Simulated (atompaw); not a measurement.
Building the PAW (atompaw) potential for Ho (Z = 67) (PBEsol, scalar-relativistic).

Input for atompaw 4.2.0.5:

```
Ho 67
GGA-PBESOL scalarrelativistic loggrid 2001 logderivrange -6 5 276
6 6 5 4 0 0
6 1 0
5 2 1
4 3 10
0 0 0
c
c
c
c
v
v
c
c
c
v
v
c
c
v
v
3
2.50 2.10 2.00 1.65
n
n
y
0.9
n
y
-0.25
n
custom rrkj gramschmidtortho sinc
4 0 vpsmatchnc
2.10
2.50
2.25
2.50
2.50
2.50
0.85
0.85
PWSCFOUT
UPFDX 0.0125d0 UPFXMIN -7.d0 UPFZMESH 67.d0
END
```

Command:

```bash
atompaw < Ho.input > Ho.log
```

Resulting log (summary file):

```
[... start of the log left out ...]
         rc =    2.5075823852420571
        irc =         1491
   rc_shape =    2.1017768392164835
    rc_vloc =    2.0042179463460976
    rc_core =    1.6572109885010478
   Vloc: VPS match (norm-conservation) with l= 4;e=   0.0000E+00
   Projector type: RRKJ pseudization + Gram-Schmidt ortho.
   Sinc^2 compensation charge shape zeroed at   2.1018E+00

 Number of basis functions     8
 No.   n  nodes  l      Energy         Cp coeff         Occ
  1    5    4    0   -0.4000976E+01  0.1000000E+01  0.2000000E+01
  2    6    5    0   -0.3203310E+00 -0.5899359E-01  0.2000000E+01
  3    5    3    1   -0.2142425E+01  0.1000000E+01  0.6000000E+01
  4    6    4    1   -0.9637126E-01 -0.2520876E+00  0.0000000E+00
  5    5    2    2   -0.1632625E+00  0.1000000E+01  0.1000000E+01
  6  999    3    2    0.9000000E+00  0.8936365E-02  0.0000000E+00
  7    4    0    3   -0.6901901E+00  0.1000000E+01  0.1000000E+02
  8  999    1    3   -0.2500000E+00 -0.1597054E-03  0.0000000E+00

 Eigenvalues of overlap operator (in the basis of projectors):
    1       -1.63030451E+00
    2       -1.09016436E-01
    3        2.57982468E-01
    4        5.25278208E-01
    5        8.63711441E-01
    6        4.74883324E+00
    7        5.07338980E+00
    8        1.18496242E+01

The overlap operator has at least one negative eigenvalue!
It might be not positive definite...
Program is stopping.
This probably means that your projectors are too similar
or that your PAW basis is incomplete.
Advice: try to change your input parameters (f.i. : reference energies).
```

The run stopped because the overlap operator built from these waves and projectors is not positive definite.

The run took about 11 s on one core of a shared server CPU.
